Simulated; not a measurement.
Input file:

```yaml
crystal:
  periodic: [false, false, false]
  atoms:
    - { symbol: B, position_ang: [-0.042481, 0.274748, -0.207469] }
    - { symbol: F, position_ang: [-0.097165, -0.247616, 1.42731] }
    - { symbol: "N", position_ang: [1.218352, 0.208913, -0.845942] }
    - { symbol: H, position_ang: [1.48008, -0.633751, -1.357348] }
    - { symbol: H, position_ang: [2.005285, 0.773372, -0.533647] }
    - { symbol: "N", position_ang: [-1.272601, -0.173619, -0.747674] }
    - { symbol: H, position_ang: [-2.09038, -0.292769, -0.151513] }
    - { symbol: H, position_ang: [-1.511901, 0.100024, -1.700496] }
    - { symbol: Cl, position_ang: [-0.032856, 2.242363, 0.797652] }
    - { symbol: H, position_ang: [-0.067333, 0.838834, 1.610727] }
basis:
  gaussian: { orbitals: def2-SVP }
hamiltonian:
  xc: pbe
  dispersion: d4
md:
  timestep: 0.5
  n_steps: 200
  ensemble: nve
  temperature: 300.0
  initial_velocities: maxwell_boltzmann
  seed: 8487
```

Launched with:

```bash
$ dft run input.yaml --threads 2 --pin off --max-ram 3072MiB --backend cpu --events-out ev --progress --plain --runs-dir out
```

Hardware: 2 threads of Arm Neoverse V1, with other jobs on the host.

**Question.** Roughly how long does this run take, and how much memory?

**Answer.** 5.4 min, with a peak of 0.14 GiB, for 201 ionic steps.
